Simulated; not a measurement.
Reaction (ligand exchange at a Zn–O bond): `F[SiH2][O][ZnH]` + `BS` → `B[S][ZnH]` + `O[SiH2]F`

Isolated molecules relaxed with PBE0-D4/def2-TZVP; ΔE leaves out vibrations. CCSD(T)/CBS is the MP2 limit (def2-TZVPP, def2-QZVPP) plus CCSD(T) − MP2 in def2-TZVPP, frozen cores. This one scheme is used for every species. DFT in def2-TZVPP. B3LYP here is the variant with VWN-RPA as its local correlation; programs differ in this. HSE06 is defined as in plane-wave codes. Scalar relativity is left out up to krypton. One conformer a species, not always the lowest.

```csv
level,ΔE (kJ/mol),difference from CCSD(T)/CBS
LDA (SPW92),-18.2,-7.8
revPBE-D4,-16.1,-5.7
r2SCAN-D4,-12.6,-2.2
B97M-V,-9.8,0.6
PBE0-D4,-18.1,-7.7
r2SCANh-D4,-13.7,-3.3
r2SCAN0-D4,-15.2,-4.8
HSE06-D4,-18.4,-8.0
BHLYP-D4,-5.9,4.5
ωB97X-V,-7.1,3.3
ωB97M-V,-11.8,-1.4
B2PLYP,-4.8,5.6
PBE-QIDH,-14.7,-4.3
PBE,-16.2,-5.8
revPBE,-15.3,-4.9
BLYP,-2.4,8.0
r2SCAN,-12.6,-2.2
PBE0,-17.8,-7.4
B3LYP,-5.0,5.4
r2SCANh,-13.7,-3.3
r2SCAN0,-15.2,-4.8
HSE06,-18.1,-7.7
BHLYP,-5.0,5.4
CAM-B3LYP,-1.0,9.4
LC-ωPBE,-9.1,1.3
RPA@PBE/def2-TZVPP,0.0,10.4
HF/def2-SVP,7.0,17.4
MP2/def2-SVP,4.6,15.0
CCSD/def2-SVP,8.7,19.1
CCSD(T)/def2-SVP,6.8,17.2
HF/def2-TZVPP,-2.1,8.3
MP2/def2-TZVPP,-8.8,1.6
SCS-MP2/def2-TZVPP,-2.9,7.5
CCSD/def2-TZVPP,-4.0,6.4
CCSD(T)/def2-TZVPP,-6.3,4.1
MP2/def2-QZVPP,-10.2,0.2
SCS-MP2/def2-QZVPP,-4.4,6.0
HF/CBS(def2),1.0,11.4
MP2/CBS(def2),-13.0,-2.6
CCSD/CBS(def2),-8.2,2.2
CCSD(T)/CBS,-10.4,0
```

Largest T1 diagnostic among the species: 0.017.

At CCSD(T), def2-SVP lies +17.2 kJ/mol from the extrapolated value and def2-TZVPP +4.1 kJ/mol. In def2-TZVPP, CCSD(T) changes the Hartree–Fock value by −4.2 kJ/mol (the triples alone add −2.2 kJ/mol) and MP2 by −6.7 kJ/mol.

Wall-clock times of runs on species here (5 to 7 atoms): CCSD(T)/def2-SVP single point (2 runs), 0.3 to 0.85 s each; PBE-D4/def2-TZVPP single point (4 runs), 0.66 to 2.2 s each; r2SCAN-D4/def2-TZVPP single point (4 runs), 1.2 to 4.1 s each; wB97X-V/def2-TZVPP single point (4 runs), 1.6 to 6.5 s each; CCSD(T)/def2-TZVPP single point (2 runs), 1.5 to 16 s each; PBE0-D4/def2-TZVP vibrational analysis (4 runs), 8 to 86 s each. They ran on 2 threads of AMD EPYC 7R13 or AMD EPYC 9B14 (where recorded). Some hosts were shared, so the times are rough. The program was a development build.
